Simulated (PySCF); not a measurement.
## Electron correlation in Cf (californium, neutral)

[Rn] 5f9 7s2 7p1, one real determinant (an excited configuration). All numbers are calculated (PySCF 2.14, scalar relativity by spin-free X2C-1e, in cc-pVDZ-X2C). Frozen: [Xe] 4f14 5d10; 20 electrons correlated.

MP2 pair energies summed by pair of shells (mhartree):

| pair | energy | share (%) |
| --- | --- | --- |
| 5f-6p | -211.73 | 33.6 |
| 5f-5f | -175.96 | 27.9 |
| 6p-6p | -96.47 | 15.3 |
| 5f-6s | -33.97 | 5.4 |
| 6p-7s | -32.20 | 5.1 |
| 6s-6p | -23.02 | 3.7 |
| 5f-7s | -22.56 | 3.6 |
| 7s-7s | -11.86 | 1.9 |
| 7s-7p | -8.59 | 1.4 |
| 6p-7p | -5.20 | 0.8 |
| 6s-6s | -3.81 | 0.6 |
| 5f-7p | -3.48 | 0.6 |
| 6s-7s | -1.51 | 0.2 |
| 6s-7p | -0.30 | 0.0 |

Total MP2 correlation energy: -630.67 mhartree.

Same-spin part -250.83 and opposite-spin part -379.84 mhartree; SCS-MP2 scales them by 1/3 and 6/5 to -539.41 mhartree.

The basis was made for the ground configuration and has no added diffuse functions, which can raise the energy of the promoted electron.

The reference is one real determinant that mixes LS terms of this configuration.
